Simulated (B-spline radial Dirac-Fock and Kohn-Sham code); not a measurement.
In the model described below, an N7 (4f7/2) vacancy in Bk³⁺ in the configuration [Rn] 5f8, inside a Watson sphere of charge -3 and radius 2.7 Å (a model of the Madelung potential; inside it an electron's potential energy is raised by 16.0 eV), lives for 1.0 fs, which corresponds to a natural width of 0.634 eV. Out of 1000 such holes, about 0.28 decay by emitting a photon and the rest by ordinary Auger emission. The strongest X-ray line is N7-O5 at 375.2 eV, with 100 % of the radiative rate. The strongest electron group is N7-O3O5 near 86 eV, with 19 % of the non-radiative rate.

Input file task.json (cfg lists n, l and occupation; rrms is the nuclear radius in fm):

```json
{"items": [{
  "Z": 97,
  "q": 3,
  "cfg": [[1, 0, 2], [2, 0, 2], [2, 1, 6], [3, 0, 2], [3, 1, 6], [3, 2, 10], [4, 0, 2], [4, 1, 6], [4, 2, 10], [4, 3, 14], [5, 0, 2], [5, 1, 6], [5, 2, 10], [5, 3, 8], [6, 0, 2], [6, 1, 6]],
  "A": 247,
  "rrms": 5.8153,
  "watson": [-3, 2.7],
  "do": ["binding", "quiet", "decay"],
  "holes": ["K", "L1", "L2", "L3", "M1", "M2", "M3", "M4", "M5", "N1", "N2", "N3", "N4", "N5", "N6", "N7"]
}]}
```

Run with: `python xray_run.py task.json out`

Level of theory: a relativistic independent-particle model: LDA orbitals of the hole state, radiative multipoles to third order, Auger rates from the Coulomb interaction with a continuum orbital, Dirac-Fock energies; a radial B-spline solver.

Values without a named source are computed, but for edge energies of neutral atoms, which are taken from tables.
